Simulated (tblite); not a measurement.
A geometry optimisation, step by step.

Species: C₆H₉ClO.
Numbering: `[CH3:1][C@H:2]1[CH2:3][C@@H:4]([C:5](=[O:6])[Cl:7])[CH2:8]1` (hydrogens: H9, H10, H11 on C1; H12 on C2; H13, H14 on C3; H15 on C4; H16, H17 on C8)

Computed with GFN2-xTB (tblite), gas phase: L-BFGS steps from a force-field or distance-geometry start until the largest atomic force falls under 0.01 eV/Å. 8 of its 64 geometries are shown.

Step 0: E = -708.4616 eV, largest atomic force 2.974 eV/Å
```
atom  x, y, z in Å  |  force x, y, z in eV/Å
C1     -2.237    0.086    0.234   -0.792   0.197   0.084
C2     -0.881    0.480   -0.293    0.622  -0.951   1.304
C3      0.197    0.843    0.781   -0.120   0.788  -0.455
C4      1.242    0.153   -0.134    0.466  -0.956   1.621
C5      2.389   -0.637    0.580   -1.182   1.066   1.591
O6      2.531   -0.735    1.787   -0.074  -0.064  -2.972
Cl7     3.451   -1.345   -0.621    0.006  -0.068   0.417
C8      0.067   -0.679   -0.695   -0.032   0.062  -0.947
H9     -2.860   -0.314   -0.573    0.109   0.073   0.121
H10    -2.763    0.959    0.657    0.255  -0.325  -0.184
H11    -2.184   -0.675    1.017    0.174   0.145  -0.153
H12    -0.961    1.237   -1.067    0.065   0.005  -0.017
H13     0.034    0.371    1.764    0.154   0.009  -0.658
H14     0.344    1.918    0.928    0.067  -0.169   0.108
H15     1.639    0.860   -0.869    0.075  -0.343   0.118
H16    -0.122   -1.627   -0.158    0.120   0.668  -0.116
H17     0.106   -0.882   -1.770    0.086  -0.137   0.140
```

Step 9: E = -708.7496 eV, largest atomic force 0.089 eV/Å
```
atom  x, y, z in Å  |  force x, y, z in eV/Å
C1     -2.253    0.075    0.246    0.050   0.018  -0.016
C2     -0.877    0.455   -0.258    0.046   0.012  -0.022
C3      0.192    0.877    0.767    0.052  -0.019  -0.035
C4      1.234    0.145   -0.099   -0.008   0.050  -0.005
C5      2.320   -0.602    0.580   -0.017   0.063   0.060
O6      2.521   -0.746    1.738   -0.054  -0.053  -0.023
Cl7     3.426   -1.339   -0.605   -0.021  -0.043  -0.003
C8      0.070   -0.667   -0.720    0.079   0.018   0.018
H9     -2.856   -0.314   -0.572   -0.012  -0.034   0.030
H10    -2.751    0.952    0.652   -0.029  -0.018   0.039
H11    -2.184   -0.681    1.025   -0.013   0.007  -0.012
H12    -0.959    1.214   -1.040   -0.065   0.003   0.004
H13     0.054    0.370    1.722    0.030   0.056  -0.026
H14     0.353    1.940    0.935   -0.034  -0.065  -0.027
H15     1.671    0.803   -0.853    0.002  -0.023   0.021
H16    -0.106   -1.587   -0.166    0.008  -0.001  -0.033
H17     0.139   -0.885   -1.783   -0.014   0.030   0.031
```

Step 18: E = -708.7637 eV, largest atomic force 0.142 eV/Å
```
atom  x, y, z in Å  |  force x, y, z in eV/Å
C1     -2.244    0.053    0.267    0.078  -0.022   0.013
C2     -0.879    0.457   -0.258    0.048   0.033  -0.016
C3      0.199    0.915    0.744    0.032  -0.031  -0.023
C4      1.252    0.181   -0.106   -0.077  -0.010  -0.026
C5      2.291   -0.615    0.599   -0.138  -0.033  -0.003
O6      2.434   -0.822    1.756   -0.053   0.073  -0.063
Cl7     3.376   -1.396   -0.573    0.057  -0.023  -0.026
C8      0.094   -0.640   -0.735    0.016   0.023   0.011
H9     -2.853   -0.348   -0.541    0.012  -0.013   0.014
H10    -2.754    0.919    0.684    0.017  -0.012  -0.001
H11    -2.156   -0.701    1.043    0.024  -0.055   0.047
H12    -1.014    1.206   -1.040    0.056   0.031  -0.023
H13     0.096    0.416    1.707   -0.060   0.099   0.009
H14     0.334    1.986    0.890    0.001  -0.106  -0.022
H15     1.717    0.818   -0.861    0.005  -0.013   0.071
H16    -0.064   -1.576   -0.202   -0.002   0.015  -0.018
H17     0.165   -0.839   -1.803   -0.016   0.043   0.056
```

Step 27: E = -708.7817 eV, largest atomic force 0.119 eV/Å
```
atom  x, y, z in Å  |  force x, y, z in eV/Å
C1     -2.201    0.002    0.309    0.043  -0.008  -0.001
C2     -0.877    0.467   -0.266    0.017   0.030  -0.018
C3      0.205    0.967    0.710    0.003   0.012  -0.040
C4      1.261    0.212   -0.119   -0.051   0.002   0.001
C5      2.210   -0.658    0.613   -0.086  -0.019   0.028
O6      2.250   -0.907    1.769    0.083  -0.015   0.084
Cl7     3.311   -1.490   -0.512    0.031   0.021   0.013
C8      0.113   -0.594   -0.779   -0.001   0.039   0.012
H9     -2.821   -0.428   -0.474   -0.006   0.008  -0.001
H10    -2.730    0.845    0.748   -0.008  -0.014  -0.009
H11    -2.054   -0.749    1.080    0.059  -0.019   0.022
H12    -1.059    1.212   -1.042   -0.033   0.030  -0.007
H13     0.099    0.544    1.708    0.015  -0.007  -0.061
H14     0.333    2.045    0.788    0.021  -0.046  -0.004
H15     1.790    0.843   -0.833   -0.030  -0.026  -0.010
H16    -0.021   -1.552   -0.277   -0.050   0.011  -0.080
H17     0.184   -0.745   -1.854   -0.009   0.001   0.070
```

Step 36: E = -708.7966 eV, largest atomic force 0.077 eV/Å
```
atom  x, y, z in Å  |  force x, y, z in eV/Å
C1     -2.134   -0.054    0.358   -0.014   0.015  -0.012
C2     -0.884    0.505   -0.292    0.017  -0.020   0.026
C3      0.210    1.031    0.658    0.009  -0.021   0.006
C4      1.258    0.212   -0.113   -0.013   0.025  -0.044
C5      2.119   -0.710    0.667   -0.069   0.006  -0.012
O6      2.086   -0.982    1.818    0.025   0.029   0.029
Cl7     3.249   -1.559   -0.414    0.067  -0.034   0.015
C8      0.110   -0.536   -0.839    0.014   0.027  -0.009
H9     -2.769   -0.530   -0.385   -0.009  -0.022  -0.035
H10    -2.704    0.740    0.833   -0.006   0.029   0.040
H11    -1.871   -0.794    1.111   -0.004   0.023   0.006
H12    -1.147    1.249   -1.049   -0.011  -0.058   0.034
H13     0.092    0.673    1.678   -0.018  -0.003   0.013
H14     0.370    2.108    0.671   -0.005  -0.056  -0.011
H15     1.859    0.807   -0.797    0.037  -0.002  -0.043
H16    -0.055   -1.526   -0.415   -0.029   0.031  -0.039
H17     0.205   -0.622   -1.919    0.008   0.032   0.035
```

Step 45: E = -708.8020 eV, largest atomic force 0.070 eV/Å
```
atom  x, y, z in Å  |  force x, y, z in eV/Å
C1     -2.111   -0.080    0.387    0.008   0.026  -0.017
C2     -0.890    0.511   -0.293    0.031  -0.010  -0.003
C3      0.217    1.046    0.635    0.009   0.009  -0.011
C4      1.262    0.207   -0.124   -0.032  -0.016  -0.017
C5      2.083   -0.727    0.686   -0.065   0.006  -0.009
O6      2.012   -0.982    1.840   -0.012   0.029   0.063
Cl7     3.247   -1.606   -0.332    0.025  -0.002  -0.036
C8      0.108   -0.504   -0.878   -0.009  -0.024  -0.012
H9     -2.748   -0.572   -0.345   -0.007  -0.022  -0.003
H10    -2.691    0.699    0.876   -0.003   0.038   0.009
H11    -1.816   -0.808    1.139    0.016  -0.009  -0.018
H12    -1.196    1.252   -1.035   -0.007  -0.008   0.025
H13     0.094    0.721    1.666    0.042  -0.017  -0.003
H14     0.384    2.119    0.614    0.005   0.011   0.009
H15     1.901    0.781   -0.795   -0.024   0.005   0.026
H16    -0.071   -1.512   -0.511    0.028  -0.035  -0.005
H17     0.210   -0.533   -1.960   -0.004   0.020   0.004
```

Step 54: E = -708.8041 eV, largest atomic force 0.014 eV/Å
```
atom  x, y, z in Å  |  force x, y, z in eV/Å
C1     -2.099   -0.092    0.402    0.012   0.000  -0.004
C2     -0.893    0.510   -0.294    0.007  -0.004  -0.001
C3      0.222    1.053    0.622    0.002   0.004  -0.001
C4      1.259    0.204   -0.131    0.001  -0.002  -0.001
C5      2.054   -0.735    0.700   -0.008   0.001   0.003
O6      1.962   -0.974    1.856   -0.004   0.007   0.005
Cl7     3.235   -1.627   -0.289   -0.001  -0.005  -0.009
C8      0.107   -0.492   -0.901    0.003   0.000   0.000
H9     -2.740   -0.596   -0.319    0.001   0.008   0.001
H10    -2.678    0.684    0.896    0.009  -0.008   0.001
H11    -1.783   -0.817    1.149    0.001   0.005   0.001
H12    -1.219    1.252   -1.024    0.003  -0.009   0.003
H13     0.114    0.744    1.659   -0.006  -0.012  -0.004
H14     0.392    2.126    0.585   -0.007   0.007  -0.002
H15     1.919    0.769   -0.788   -0.010  -0.003   0.001
H16    -0.064   -1.515   -0.569   -0.003   0.007   0.000
H17     0.208   -0.483   -1.983    0.002   0.003   0.007
```

Step 63: E = -708.8043 eV, largest atomic force 0.008 eV/Å
```
atom  x, y, z in Å  |  force x, y, z in eV/Å
C1     -2.080   -0.106    0.415    0.002  -0.001  -0.001
C2     -0.893    0.513   -0.297   -0.002  -0.001  -0.002
C3      0.223    1.067    0.609   -0.002   0.001   0.001
C4      1.259    0.207   -0.133   -0.002   0.000  -0.003
C5      2.027   -0.744    0.710   -0.002   0.003  -0.002
O6      1.911   -0.984    1.863    0.005   0.003   0.005
Cl7     3.210   -1.652   -0.263    0.000  -0.006  -0.002
C8      0.110   -0.478   -0.916   -0.001   0.001  -0.002
H9     -2.726   -0.616   -0.297   -0.003   0.003   0.004
H10    -2.662    0.662    0.920    0.003  -0.004  -0.001
H11    -1.744   -0.828    1.156   -0.001   0.000  -0.005
H12    -1.238    1.251   -1.023   -0.005   0.001   0.001
H13     0.115    0.771    1.651   -0.002   0.002   0.005
H14     0.392    2.139    0.556    0.004   0.002   0.002
H15     1.936    0.763   -0.780    0.001  -0.001   0.003
H16    -0.061   -1.507   -0.606    0.003   0.003  -0.003
H17     0.215   -0.445   -1.997    0.002  -0.006   0.000
```

Question: Summarise the path.

Answer: The energy falls by 33.07 kJ/mol from step 0 to step 63; nine tenths of that is first reached at step 21. It falls at every step. The largest force goes from 2.974 to 0.008 eV/Å. Among the bonds C4–C5 changes most, from 1.565 to 1.484 Å; the atoms move by 0.404 Å rms after alignment.

The cost below is that of the whole relaxation. On one thread of an Arm Neoverse V2, shared host, this took 0.37 s wall.
